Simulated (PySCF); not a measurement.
Below is a simulated gas-phase C 1s photoelectron spectrum of `C[SiH]1C[SiH2]C1`.

Every computed line was given a Gaussian of 0.5 eV full width at half maximum and an area set by the number of equivalent atoms; the highest printed point is 100. Theory: delta-SCF UKS SCAN, pcX-2 on the ionised atom, pcseg-1 elsewhere, spin-free X2C (PySCF 2.14.0).

(binding energy (eV), intensity): (288.6, 0), (288.7, 2), (288.8, 6), (288.9, 16), (289.0, 35), (289.1, 62), (289.2, 88), (289.3, 100), (289.4, 91), (289.5, 67), (289.6, 42), (289.7, 27), (289.8, 26), (289.9, 35), (290.0, 46), (290.1, 50), (290.2, 44), (290.3, 31), (290.4, 18), (290.5, 8), (290.6, 3), (290.7, 1), (290.8, 0)

Q: Count the maxima, the lines and the sites behind this envelope.

A: The curve has 2 maxima (at 289.3 and 290.1 eV). Under it lie 2 lines from 2 inequivalent carbon sites.

Q: Decompose the envelope and assign each component. Numbering: `[CH3:1][SiH:2]1[CH2:3][SiH2:4][CH2:5]1`.

A: 
```
position (eV)  relative area  line  atoms                  environment
       289.31              2  C 1s  C3/C5  sp3 carbon bound to silicon
       290.09              1  C 1s     C1             Si-methyl carbon
```

Q: What are the centre and the root-mean-square width of the whole band?

A: The area-weighted mean of the lines is 289.57 eV. Their own spread about it is 0.37 eV (rms) and each Gaussian has σ = 0.5/2.355 = 0.21 eV; the variances add, which gives 0.43 eV.

Lowest listed C 1s: C3/C5, bonded to 2 H and 2 Si. Highest, 0.78 eV above it: C1, bonded to 3 H and Si. Summing the Pauling electronegativity differences to the bonded atoms, each weighted by its formal bond order, gives -2.00 for the lowest site and -1.70 for the highest.

No satellites, vibrations or lifetime broadening are included. Atoms equivalent by their bonding share one computed value, that of the first of them. Isolated species at its PBE0-D3(BJ)/def2-SVP geometry, gas phase.

Timing: the PySCF run behind this (15 atoms in its input) took 40 s of wall time on one thread of Arm Neoverse V1, with a peak memory of 0.6 GiB. The host was shared, so the time is rough.
